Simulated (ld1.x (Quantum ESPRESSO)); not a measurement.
Which change was made? (Pt, PAW)

```
Element                 : platinum (Pt)
Generator               : ld1.x (Quantum ESPRESSO) 7.5
Type                    : PAW
Functional              : LDA (PZ)
Relativity              : fully relativistic
Frozen core             : [Xe] 4f14
Valence charge          : 10
Reference configuration : 5d9 6s1 6p0
Partial waves           : 6s (bound): rcut 1.75, rcutus 2.35 bohr; 6s channel at 2.7 Ry: rcut 1.75, rcutus 2.35 bohr; 6p (bound, empty): rcut 2.45, rcutus 3.35 bohr; 6p channel at 1.75 Ry: rcut 2.45, rcutus 3.35 bohr; 5d (bound): rcut 1.15, rcutus 1.40 bohr; 5d channel at 0.7 Ry: rcut 1.15, rcutus 1.40 bohr
Local potential         : all-electron potential smoothed inside 1.10 bohr (lloc = -1)
Core correction         : Bessel-smoothed model core inside 1.00 bohr
Augmentation charge     : PSQ, inside the norm-conserving radii
```

Open shells are filled in proportion to 2j + 1 (rel_dist='average').

Cutoffs, loose and tight: the cutoffs (Ry, on a coarse ladder) from which the occupation-weighted sum of valence levels, in a spherical-Bessel basis at the reference potential, stays within 10 and 1 mRy of its value at 400 Ry. They do not see the model core or the augmentation charge, which bear on the density cutoff. Test errors are all-electron minus pseudo excitation energies from the reference, over the configurations 5d9 6s0 6p0; 5d8 6s0 6p0; 5d7 6s0 6p0; 5d8 6s1 6p0; 5d9.5 6s0.5 6p0; 5d9 6s0 6p1; 5d10 6s0 6p0; variants that change the core or the reference have their own tests. The largest error is taken over the tests solved by every variant that gives reliable tests at all, those not shown here included: 5d10 6s0 6p0; 5d7 6s0 6p0; 5d8 6s0 6p0; 5d8 6s1 6p0; 5d9 6s0 6p0; 5d9.5 6s0.5 6p0.

The base gives: outcome: generated; bound ghosts: not determined; largest test error (meV): -198.

Q: After one change the result is: outcome: generated; bound ghosts: not determined; largest test error (meV): -90. Which change was it?
A. core [Kr] 4d10, valence charge 32; reference 4f14 5s2 5p6 5d9 6s0 6p0; waves now 5s (bound): rcut 1.20, rcutus 1.35 bohr; 6s (bound): rcut 1.20, rcutus 1.35 bohr; 5p (bound): rcut 2.20, rcutus 2.35 bohr; 6p (bound): rcut 2.20, rcutus 2.35 bohr; 5d (bound): rcut 2.35, rcutus 2.55 bohr; 5d channel at 0.7 Ry: rcut 2.35, rcutus 2.55 bohr; 4f (bound): rcut 0.90, rcutus 1.05 bohr; 4f channel at -5.4 Ry: rcut 0.90, rcutus 1.05 bohr; local potential all-electron potential smoothed inside 1.45 bohr (lloc = -1); core correction a·sin(br)/r model core, default radius (core density twice the valence density)
B. all radii but the core radius scaled by about 1.41 (s 3.32, p 4.72, d 1.98 bohr, rcut 2.46/3.46/1.62); local potential all-electron potential smoothed inside 1.56 bohr (lloc = -1)
C. reference 5d8 6s2 6p0

A: C. The others give: core [Kr] 4d10, valence charge 32; reference 4f14 5s2 5p6 5d9 6s0 6p0; waves now 5s (bound): rcut 1.20, rcutus 1.35 bohr; 6s (bound): rcut 1.20, rcutus 1.35 bohr; 5p (bound): rcut 2.20, rcutus 2.35 bohr; 6p (bound): rcut 2.20, rcutus 2.35 bohr; 5d (bound): rcut 2.35, rcutus 2.55 bohr; 5d channel at 0.7 Ry: rcut 2.35, rcutus 2.55 bohr; 4f (bound): rcut 0.90, rcutus 1.05 bohr; 4f channel at -5.4 Ry: rcut 0.90, rcutus 1.05 bohr; local potential all-electron potential smoothed inside 1.45 bohr (lloc = -1); core correction a·sin(br)/r model core, default radius (core density twice the valence density) → outcome: failed: compute_chi: chi too large beyond r_c | all radii but the core radius scaled by about 1.41 (s 3.32, p 4.72, d 1.98 bohr, rcut 2.46/3.46/1.62); local potential all-electron potential smoothed inside 1.56 bohr (lloc = -1) → outcome: failed: new_paw_hamiltonian: negative rho.

Run times: 4 timed runs behind this (2 unconverged or failed) lasted 0.14 to 3.9 s of wall time each, on one thread (processor not recorded).
